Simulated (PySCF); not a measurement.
Geometry (Å), atoms numbered from 1 in this order:
```xyz
29

Zn    0.9524    0.0266    0.6059
Cl    0.5928    0.1620    2.8026
Cl    2.8079   -0.0699   -0.6258
N     0.0034    1.8017   -0.0943
C    -1.3458    1.9205    0.4521
C     0.8753    2.8385    0.4686
C     0.0137    1.8655   -1.5535
H    -1.7736    2.9216    0.2571
H    -1.3099    1.7348    1.5350
H    -2.0022    1.1698   -0.0112
H     0.8936    2.7355    1.5627
H     1.8958    2.6949    0.0863
H     0.5160    3.8480    0.1949
H     1.0283    1.6425   -1.9141
H    -0.6741    1.1124   -1.9640
H    -0.3043    2.8612   -1.9148
N    -0.0073   -1.8034    0.0961
C    -0.0292   -1.9944   -1.3522
C     0.8906   -2.7767    0.7277
C    -1.3423   -1.8879    0.6815
H    -0.3450   -3.0203   -1.6181
H     0.9749   -1.7957   -1.7531
H    -0.7346   -1.2858   -1.8096
H     1.8998   -2.6562    0.3092
H     0.9330   -2.5760    1.8076
H     0.5374   -3.8106    0.5556
H    -1.2855   -1.6123    1.7442
H    -2.0171   -1.1831    0.1746
H    -1.7634   -2.9055    0.5794
```

[PySCF 2.14: PBE0-D3(BJ)/def2-SVP geometry; σ from GIAO-B3LYP/pcSseg-1 (pcSseg-2 on Zn); no relativistic terms; fast rotation and ring inversion assumed for equivalent nuclei; a single conformation; gas phase]

Chemical shifts δ = σref − σ; ¹³C (σ = 179.24 ppm), ¹H (σ = 31.38 ppm) against TMS; ³⁵Cl (σ = 930.46 ppm) against HCl; NH3 for ¹⁵N (σ = 263.54 ppm), all at this level.

```csv
atoms,nucleus,count,δ (ppm)
C5/C6/C7/C18/C19/C20,¹³C,6,48.4
H8/H9/H10/H11/H12/H13/H14/H15/H16/H21/H22/H23/H24/H25/H26/H27/H28/H29,¹H,18,?
Cl2/Cl3,³⁵Cl,2,?
N4/N17,¹⁵N,2,49.3
```

Problem. Fill in the missing shifts.

Solution. 
- H8/H9/H10/H11/H12/H13/H14/H15/H16/H21/H22/H23/H24/H25/H26/H27/H28/H29: 2.49 ppm, hydrogen on a carbon bonded to N
- Cl2/Cl3: -148 ppm, chlorine bonded to Zn

Shifts are as computed, not scaled to solution data. Of 1313 compounds with measured shifts, 239 miss one by over three times the rms of a fit or turn the order of signals round; such compounds aren't used in these exercises. The averaged H atoms aren't alike in the static structure (σ from 28 to 30 ppm); the average presumes fast exchange among these sites. Experimental scales use liquid or dissolved standards, which lie at an offset from isolated NH3 (liquid NH3: subtract about 20 ppm).

The B3LYP/pcSseg-1 Zn:pcSseg-2 NMR shielding run behind this (29 atoms in its input) took 45 s (wall time) on 2 threads of AMD EPYC 9R45, with a peak memory of 2.7 GiB. The host was shared with other jobs.
